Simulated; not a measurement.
`[CH3][AlH][GeH2][NH2]`, charge 0, multiplicity 1.

(1) Give a relaxed structure at PBE0-D4/def2-TZVP (the Gaussian-basis code of the program). (An estimate is asked.)

Answers

(1) Computed: 
Z-matrix (Å, degrees):
```
C
Al 1 1.955
H 1 1.092 2 113.5
H 1 1.096 2 110.4 3 -121.3
H 1 1.096 2 110.5 3 121.5
Ge 2 2.500 1 120.6 3 1.1
H 2 1.595 1 119.0 3 -179.0
N 6 1.866 2 116.1 1 0.8
H 6 1.547 2 112.1 1 121.1
H 6 1.547 2 112.0 1 -119.3
H 8 1.012 6 112.6 2 -61.2
H 8 1.012 6 112.7 2 60.1
```
Point group Cs.
This is one stationary point; other conformers may exist.

Wall-clock time of a run on this molecule: PBE0-D4/def2-TZVP vibrational analysis, 3 min. It ran on 4 threads of Arm Neoverse V2. Shared host; development build.
